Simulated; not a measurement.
Results of a calculation; reference values are marked as such.
Species: Tl+. Configuration: [Hg]. Code: a radial shooting solver on a logarithmic mesh with Libxc functionals. Model: scalar-relativistic Kohn-Sham, BLYP, spin-polarised, spherical densities, point nucleus.

Normalised radial functions P(r) = r R(r), r in bohr:

r	6s
0.003213	0.0624
0.00432	0.0704
0.005854	0.0755
0.007871	0.0745
0.01067	0.0633
0.01434	0.0384
0.01944	-0.0034
0.02613	-0.0552
0.03542	-0.1030
0.04762	-0.1149
0.06453	-0.0612
0.08676	0.0520
0.1176	0.1562
0.1581	0.1296
0.2126	-0.0549
0.2881	-0.2292
0.3873	-0.1393
0.5249	0.1853
0.7057	0.3649
0.9564	0.1318
1.286	-0.3422
1.743	-0.6948
2.343	-0.7144
3.175	-0.4853
4.269	-0.2247
5.786	-0.0621
7.779	-0.0097

6s: eigenvalue -16.303 eV, 5 radial nodes at r = 0.0190, 0.0766, 0.197, 0.446, 1.04 bohr, <r> = 2.40 bohr, 90 % of the charge inside 3.52 bohr.

Run time: the run behind this took 0.3 s on one thread of Arm Neoverse V2. The host was shared with other jobs.
